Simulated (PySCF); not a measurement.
An unknown is described by computed data only.

Formula: CH10BNOSi2.

| Quantity | Value |
| --- | --- |
| 1H NMR | chemical shifts (computed TMS as zero) by class: 4.58 (6 H), 4.54 (1 H), 3.87 (3 H) ppm [GIAO CAM-B3LYP/pcSseg-2] |
| Triplet | lowest triplet excitation (Tamm–Dancoff): 6.15 eV [TDA PBE0/def2-SVPD] |
| Polarisability | 93.3 au [PBE0/def2-SVPD] |
| Valence photoelectron | vertical ionisation energy: 9.44 eV [ΔSCF PBE0/def2-SVPD] |
| NMR, other nuclei | isotropic shieldings of nuclei other than C and H, by class: 65 (1 B), 198 (1 N), 207 (1 O), 383 (2 Si) ppm [GIAO CAM-B3LYP/pcSseg-2] |
| Rotational structure | rotational constants A, B, C: 3.400, 1.341, 0.990 GHz [PBE0-D3(BJ)/def2-SVP] |
| 13C NMR | chemical shifts (computed TMS as zero) by class: 59.2 (1 C) ppm [GIAO CAM-B3LYP/pcSseg-2] |
| UV, first state | lowest singlet excitation: 6.63 eV (187 nm, f = 0.000) [TDDFT PBE0/def2-SVPD] |
| Dipole | 1.39 D [PBE0/def2-SVPD] |

The electronic properties come from PySCF, for the isolated species, density fitting. Levels stand in brackets. The structure is a single PBE0-D3(BJ)/def2-SVP conformer in the gas phase; no vibrational or solvent corrections. NMR classes are plain means over equivalent atoms (diastereotopic ones count apart unless rotation or inversion swaps them), as if these changed places fast.

Problem. Propose a structure and show how it fits.

Solution. Numbering: `[CH3:1][O:2][BH:3][N:4]([SiH3:5])[SiH3:6]`. The one carbon: methoxy carbon [C1] (59.2 ppm). Hydrogen classes from least to most shielded: 6 H on 2 SiH3 silicons, Si5/Si6 (4.58 ppm), 1 H on a three-coordinate boron, B3 (4.54 ppm), 3 H on a methoxy carbon, C1 (3.87 ppm). The other shieldings belong to: 65 ppm, three-coordinate boron [B3]; 198 ppm, nitrogen bridging silicon atoms [N4]; 207 ppm, boron-bound oxygen [O2]; 383 ppm, SiH3 silicon [Si5/Si6]. The first electron is taken from the HOMO, whose largest Löwdin shares are 0.41 on the nitrogen bridging silicon atoms, 0.14 on the boron-bound oxygen, 0.10 on an SiH3 silicon and 0.07 on an SiH3 silicon. By its constants the optimised geometry is an asymmetric top. Structure: `COBN([SiH3])[SiH3]`. The assignments are read from this structure; whether some other isomer fits the data as well wasn't checked.

Conformer computed: `[CH3:1][O:2][BH:3][N:4]([SiH3:5])[SiH3:6]`: C1–O2–B3–N4 -179°, O2–B3–N4–Si5 180°.

Wall times with 16 atoms in the input: PBE0-D3(BJ)/def2-SVP geometry optimisation, 66 s; TDDFT PBE0/def2-SVPD, 74 s; CAM-B3LYP/pcSseg-2 NMR shielding, 2 min. They ran on one thread (processor not recorded). Each time covers all that its run computed.
